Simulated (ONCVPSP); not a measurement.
**Transferability test, ONCV potential for mendelevium**

ONCVPSP 4.0.1 input, shortened (lines: element, Z, core and valence counts, functional; n l f; lmax; l rc ep ncon nbas qcut; lloc lpopt rc5 dvloc0; l nproj debl; icmod fcfact rcfact), LDA (Perdew-Wang 92), scalar-relativistic:

```
  Md 101.00   13    3  -001012      upf
    1    0    2.00
    2    0    2.00
    2    1    6.00
    3    0    2.00
    3    1    6.00
    3    2   10.00
    4    0    2.00
    4    1    6.00
    4    2   10.00
    4    3   14.00
    5    0    2.00
    5    1    6.00
    5    2   10.00
    5    3   12.00
    6    0    2.00
    6    1    6.00
    3
    0    1.75    0.00    4    7    7.20
    1    2.15    0.00    3    6    5.50
    2    1.90    0.13    5    8    5.40
    3    1.25    0.00    5   10   15.40
    4    5    0.85   -1.00
    0    2    3.00
    1    2    1.60
    2    3    3.70
    3    3    0.80
    1    0.25    0.00
```

In the s channel the program set the typed energies aside and used -3.395, 0.050 Ha. In the p channel the program set the typed energies aside and used -1.992, 0.250 Ha. In the d channel the program set the typed energies aside and used 0.050, 3.750, 7.450 Ha. In the f channel the program set the typed energies aside and used -1.325, 0.250, 1.050 Ha.

Energies are relative to the spin-unpolarised reference configuration 5f12 6s2 6p6; without spin polarisation the order of configurations can differ from experiment.

```csv
valence configuration,charge,ΔE all-electron (eV),error AE − PS (meV)
5f13 6s2 6p6 7s1,+1,-41.271,-12
5f13 6s2 6p6,+2,-28.225,-24
5f13 6s2 6p6 7p1,+1,-36.480,-20
```

(1) What are ΔE and the potential's error for 5f13 6s2 6p6 7s2?

Levels in the configuration 5f13 6s2 6p6 7s2:

| level | all-electron (eV) | pseudo (eV) |
| --- | --- | --- |
| 5f | -5.552 | -5.587 |
| 6s | -62.318 | -62.332 |
| 6p | -25.502 | -25.454 |
| 7s | -4.301 | -4.301 |

Note: ghosts flagged at negative energy: s at -769.6 eV, p at -279.7 eV (a further GHOST(-) flag falls on a real empty level of the atom); GHOST(+) flagged for d at 142.1 eV, s at 201.9 eV. A true bound ghost makes a file unfit for plane-wave use.

Results:

(1) ΔE = -48.354 eV all-electron; the error (AE − PS) is -5.0 meV.

Cost: the ONCVPSP run behind this took 11 s of wall time on one thread (processor not recorded).
